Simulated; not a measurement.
All-electron atom: Ba IV in [Kr] 4d10 5s2 5p5. Calculated with a radial shooting solver on a logarithmic mesh with Libxc functionals: Dirac Kohn-Sham, exchange-only PBE, spin-unpolarised, spherical densities, point nucleus; open shells are shared between the two j in proportion to 2j + 1.

Unscreened Slater integrals over Kohn-Sham orbitals (eV). Large and small components are both included. Empty in this configuration: 5d3/2.

\begin{tabular}{lr}
integral & value \\ \hline
F0(5p3/2,5p3/2) & 13.120 \\
F2(5p3/2,5p3/2) & 7.1130 \\
F0(5p3/2,5p1/2) & 13.372 \\
G2(5p3/2,5p1/2) & 7.2093 \\
F0(5p3/2,5s1/2) & 14.028 \\
G1(5p3/2,5s1/2) & 9.3301 \\
F0(5p3/2,4d5/2) & 16.336 \\
F2(5p3/2,4d5/2) & 4.7165 \\
G1(5p3/2,4d5/2) & 1.3739 \\
G3(5p3/2,4d5/2) & 1.3293 \\
F0(5p3/2,5d3/2) & 10.921 \\
F2(5p3/2,5d3/2) & 5.4190 \\
G1(5p3/2,5d3/2) & 6.3855 \\
G3(5p3/2,5d3/2) & 3.9747 \\
F0(5p1/2,5p1/2) & 13.645 \\
F0(5p1/2,5s1/2) & 14.358 \\
G1(5p1/2,5s1/2) & 9.8243 \\
F0(5p1/2,4d5/2) & 16.908 \\
G3(5p1/2,4d5/2) & 1.4955 \\
F0(5p1/2,5d3/2) & 11.047 \\
G1(5p1/2,5d3/2) & 6.0971 \\
F0(5s1/2,5s1/2) & 15.228 \\
F0(5s1/2,4d5/2) & 18.536 \\
G2(5s1/2,4d5/2) & 2.1804 \\
F0(5s1/2,5d3/2) & 11.366 \\
G2(5s1/2,5d3/2) & 4.0063 \\
F0(4d5/2,4d5/2) & 30.518 \\
F2(4d5/2,4d5/2) & 15.524 \\
F4(4d5/2,4d5/2) & 10.362 \\
F0(4d5/2,5d3/2) & 12.447 \\
F2(4d5/2,5d3/2) & 2.5754 \\
G2(4d5/2,5d3/2) & 0.69041 \\
G4(4d5/2,5d3/2) & 0.56953 \\
F0(5d3/2,5d3/2) & 9.6418 \\
F2(5d3/2,5d3/2) & 5.1280 \\
\end{tabular}

Cost: the calculation behind this took 0.21 s (wall time) on one thread (processor not recorded).
